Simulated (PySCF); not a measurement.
Family: icosahedral heteroboranes. All species are isolated molecules in the gas phase. Each species was relaxed from one start; no search for lower structures was made at this level. In the def2 sets, heavy atoms carry core potentials.

All values below come from PBE-D3(BJ)/def2-SVPD // PBE0-D3(BJ)/def2-SVP run with PySCF 2.14.0. All candidates: neutral, multiplicity 1. 

HOMO–LUMO gap: 5.35 eV
HOMO: -7.91 eV
LUMO: -2.56 eV

**Question.** Identify which member has these values.
(A) TeB11H11
(B) SB11H11
(C) SeB11H11
(D) NB11H12

**Answer.** B, SB11H11. The others give NB11H12: 6.24 eV, -7.87 eV, -1.63 eV; TeB11H11: 4.40 eV, -7.62 eV, -3.22 eV; SeB11H11: 5.04 eV, -7.84 eV, -2.80 eV
